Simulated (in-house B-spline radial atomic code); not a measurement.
The outermost shell (largest non-relativistic mean radius) with and without relativity; Dirac values are averaged over j. Computed with a B-spline radial code for spherical atoms: non-relativistic Hartree-Fock and Dirac-Hartree-Fock, averages of the configuration (point nuclei without relativity, finite nuclei with it).

For ions that NIST doesn't list, the configuration is carried over from the isoelectronic series.

| ion | configuration | outermost shell | radius non-relativistic (bohr) | radius Dirac (bohr) | radius change (%) | level non-relativistic (eV) | level Dirac (eV) | spin-orbit splitting (eV) |
| --- | --- | --- | --- | --- | --- | --- | --- | --- |
| Li2+ | 1s1 | 1s | 0.5 | 0.49992 | -0.015975 | -122.451 | -122.47 | - |
| B2+ | [He] 2s1 | ? | ? | ? | ? | ? | ? | ? |
| Ar2+ | [Ne] 3s2 3p4 | 3p | 1.4753 | 1.4741 | -0.076256 | -42.179 | -42.176 | 0.23041 |
| Cu2+ | [Ar] 3d9 | 3d | 0.90013 | 0.90423 | 0.45498 | -40.046 | -39.73 | 0.34743 |
| Kr2+ | [Ar] 3d10 4s2 4p4 | 4p | 1.7563 | 1.7479 | -0.47579 | -36.609 | -36.681 | 0.82771 |
| Tc2+ | [Kr] 4d5 | 4d | 1.5912 | 1.6069 | 0.9821 | -28.663 | -28.229 | 0.29703 |
| Tm2+ | [Xe] 4f13 | 5p | 1.5363 | 1.4779 | -3.7994 | -45.544 | -47.742 | 6.0758 |
| Os2+ | [Xe] 4f14 5d6 | 5d | 1.6519 | 1.6826 | 1.8579 | -29.331 | -28.27 | 1.1072 |
| Hg2+ | [Xe] 4f14 5d10 | ? | ? | ? | ? | ? | ? | ? |
| Cm2+ | [Rn] 5f8 | 6p | 1.8231 | 1.6931 | -7.1346 | -39.478 | -44.039 | 12.64 |
| Ts2+ | [Rn] 5f14 6d10 7s2 7p3 | ? | ? | ? | ? | ? | ? | ? |
| Og2+ | [Rn] 5f14 6d10 7s2 7p4 | 7p | 2.5942 | 2.407 | -7.2168 | -26.249 | -28.607 | 12.707 |

Question: Fill in the row of B2+.

Answer: outermost shell: 2s; radius non-relativistic (bohr): 1.6361; radius Dirac (bohr): 1.6355; radius change (%): -0.034028; level non-relativistic (eV): -37.820; level Dirac (eV): -37.831.

Question: Fill in the row of Hg2+.

Answer: outermost shell: 5d; radius non-relativistic (bohr): 1.4066; radius Dirac (bohr): 1.427; radius change (%): 1.4539; level non-relativistic (eV): -36.538; level Dirac (eV): -35.253; spin-orbit splitting (eV): 2.0836.

Question: Fill in the row of Ts2+.

Answer: outermost shell: 7p; radius non-relativistic (bohr): 2.7152; radius Dirac (bohr): 2.5152; radius change (%): -7.3691; level non-relativistic (eV): -24.488; level Dirac (eV): -26.578; spin-orbit splitting (eV): 10.8.

Cost: 24 timed runs behind this needed 0.01 to 2.4 s of wall time each (median 0.15 s), on one thread (processor not recorded).
